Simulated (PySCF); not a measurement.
# How methods differ on the excitation energy of Po

Po [Xe] 4f14 5d10 6s2 6p4 (3P) → Po [Xe] 4f14 5d10 6s1 6p4 7s1 (5P), as a difference of total energies. Calculation: PySCF 2.14, in aug-cc-pwCVTZ-DK3 with one added diffuse shell each of s, d, f type (12s10p9d6f1g, 138 functions); the spin-free X2C one-electron Hamiltonian (Gaussian nucleus). The calculations carry no spin-orbit coupling.

```
method  excitation energy (cm⁻¹)
   UHF                    123890
 TPSSh                    132820
revPBE                    131550
```

Spin-orbit coupling is strong in these open shells (close to jj coupling). The scalar numbers leave it out and a first-order estimate fails, so it can dominate the gap to the real levels.

The upper state lies above the first ionisation limit, where it may autoionise and the basis confines it. A Rydberg-like electron needs more diffuse functions than a valence basis has.

The promoted electron is Rydberg-like, and one or two diffuse shells describe it only roughly, which tends to raise the upper state.
